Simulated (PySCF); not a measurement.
C$_{2}$H$_{5}$BrF$_{2}$OSi (SMILES CCO[Si](F)(F)Br), singlet, at a GFN2-xTB geometry; CASSCF(8,7)/STO-3G run with PySCF.

This input is right and runs as meant.

Here is a job for PySCF.
```python
from pyscf import gto, scf, mcscf
import numpy

mol = gto.Mole()
mol.atom = '''
    C     2.82539106    0.37587204   -0.75936548
    C     1.79797919   -0.32707245   -1.62786919
    O     0.51743994    0.24983064   -1.51479085
    Si   -0.42369774    0.58571283   -0.28698548
    F     0.01136404    1.87563515    0.53071788
    F    -1.81731491    0.95420460   -0.93087745
    Br   -0.64927842   -1.02769921    1.13547557
    H     2.58138957    0.25497601    0.29445535
    H     3.80849203   -0.04843158   -0.94065937
    H     2.84882575    1.43791654   -0.99224637
    H     2.06315357   -0.24833656   -2.68556491
    H     1.72846856   -1.38663251   -1.35666159
'''
mol.basis = 'sto-3g'
mol.verbose = 4
mol.build()

mf = scf.RHF(mol)
mf.kernel()
mc = mcscf.CASSCF(mf, 7, 8)
mc.fix_spin_(ss=0.0)
mc.kernel()
occ = numpy.linalg.eigvalsh(mc.fcisolver.make_rdm1(mc.ci, mc.ncas, mc.nelecas))[::-1]
ss = mc.fcisolver.spin_square(mc.ci, mc.ncas, mc.nelecas)[0]
print('natural occupations', occ.round(4), ' <S^2>', round(ss, 4))
```

It converges to -3178.09219 Eh.

Edit:
```diff
 mf.kernel()
-mc = mcscf.CASSCF(mf, 7, 8)
+mc = mcscf.CASSCF(mf, 58, 8)
 mc.fix_spin_(ss=0.0)
```

### Question
What happens when this is run?

### Answer
The active space reaches past the basis. The run stops with an error: `AssertionError`.

Edit:
```diff
 mf.kernel()
-mc = mcscf.CASSCF(mf, 7, 8)
+mc = mcscf.CASSCF(mf, 8, 7)
 mc.fix_spin_(ss=0.0)
```

### Question
What happens when this is run?

### Answer
The numbers of orbitals and electrons are swapped; PySCF takes orbitals first. The run stops with an error: `AssertionError`.
